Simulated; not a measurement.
Values are calculated unless marked as measured or tabulated.
Neutral platinum, 78 electrons, occupied as [Xe] 4f14 5d9 6s1. Level of theory: scalar-relativistic Kohn-Sham, XLYP, spin-polarised, spherical densities, finite nucleus; open shells are filled with parallel spins first (spin-orbit coupling, left out, can overturn this in heavy ions); Fermi nuclear charge, rms radius 5.427 fm (a radial shooting solver on a logarithmic mesh with Libxc functionals).

Local quantities along the radius. ELF = 1/(1 + alpha^2) is the electron localisation function; alpha = (tau - tau_W)/tau_unif compares the Pauli kinetic energy density with that of the uniform gas (summed over spins); r v_xc is r times the local exchange-correlation potential of spin up (hartree bohr); -r V(r) is the screened charge that the Kohn-Sham potential of spin up presents (atomic units); s = |grad rho|/(2 (3 pi^2)^(1/3) rho^(4/3)) is the reduced gradient. tau is taken from the large components.

r (bohr)     ELF    alpha   r v_xc  -r V(r)       s
0.0006412  1.000  0.02139  -0.1226    77.75   1.147
0.000869   1.000  0.02228  -0.1359    77.63  0.9642
0.001187   0.999  0.02392  -0.1551    77.46  0.8242
0.001609   0.999  0.02655  -0.1805    77.25  0.7254
0.00218    0.999  0.03081  -0.2135    76.95  0.6574
0.002979   0.999  0.03809  -0.2558    76.55  0.6148
0.004037   0.997  0.05043  -0.3049    76.02  0.5969
0.005471   0.995  0.07328  -0.3598    75.31  0.6016
0.007475   0.985   0.1215  -0.4180    74.36  0.6301
0.01013    0.950   0.2286  -0.4697    73.15  0.6785
0.01373    0.808   0.4876  -0.5091    71.60  0.7259
0.01876    0.481    1.039  -0.5362    69.57  0.6874
0.02542    0.333    1.416  -0.5720    67.08  0.4682
0.03473    0.517   0.9672  -0.6935    63.95  0.2860
0.04707    0.728   0.6107  -0.8379    60.25  0.3313
0.06379    0.663   0.7132  -0.9039    55.81  0.4578
0.08714    0.367    1.312  -0.9049    50.50  0.4115
0.1181     0.494    1.012   -1.052    44.73  0.2107
0.1601     0.719   0.6258   -1.223    38.47  0.3360
0.2187     0.428    1.155   -1.148    31.69  0.5068
0.2963     0.366    1.315   -1.185    25.04  0.1819
0.4016     0.708   0.6420   -1.453    18.73  0.2696
0.5487     0.564   0.8785   -1.354    13.14  0.5311
0.7436     0.322    1.450   -1.172    8.951  0.5135
1.008      0.576   0.8579   -1.213    5.838  0.4316
1.377      0.587   0.8382   -1.155    3.498  0.6274
1.866      0.393    1.242   -1.018    2.062  0.8331
2.529      0.292    1.558  -0.8786    1.260   1.093
3.455      0.213    1.924  -0.7006   0.8002   1.701
4.682      0.096    3.077  -0.5125   0.5299   3.160
6.346      0.018    7.401  -0.4077   0.4093   7.307
8.669      0.001    34.24  -0.1704   0.1705   24.07

On this mesh the ELF has minima near r = 0.025, 0.10, 0.25, 0.74 bohr, which separate the shells, and maxima near 0.055 (0.74), 0.16 (0.72), 0.40 (0.71), 1.2 (0.64).

Cost: the run behind this took 0.31 s of wall time on one thread of Intel Xeon Platinum 8375C. The host was shared with other jobs, which can slow a run.
